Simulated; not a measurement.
Results at the PBE0-D4/def2-TZVP geometry: HOMO–LUMO gap (B3LYP/def2-TZVPP) 8.03 eV; LUMO energy (ωB97M-V/def2-TZVPP) 2.09 eV; HOMO energy (B3LYP/def2-TZVPP) -7.75 eV.

Each molecule was computed in one conformer, which needn't be the lowest.

Question: Which molecule gave them?
A. `N[SiH2]CF`
B. `NC(F)[SiH3]`
C. `[CH]1=[N][AlH]1`
D. `[NH2][AlH][SiH2][SiH2]Cl`

Answer: B. The others give `[NH2][AlH][SiH2][SiH2]Cl`: 5.80, 0.32, -7.30; `[CH]1=[N][AlH]1`: 3.99, 0.42, -5.41; `N[SiH2]CF`: 7.34, 1.92, -7.26.

B3LYP here is the variant with VWN-RPA as its local correlation; programs differ in this.

Wall times of runs on species here: PBE0-D4/def2-TZVP vibrational analysis (3 runs), 28 s to 2.5 min each. They ran on 2 threads of Arm Neoverse V1 or Arm Neoverse V2. Shared hosts; development build.
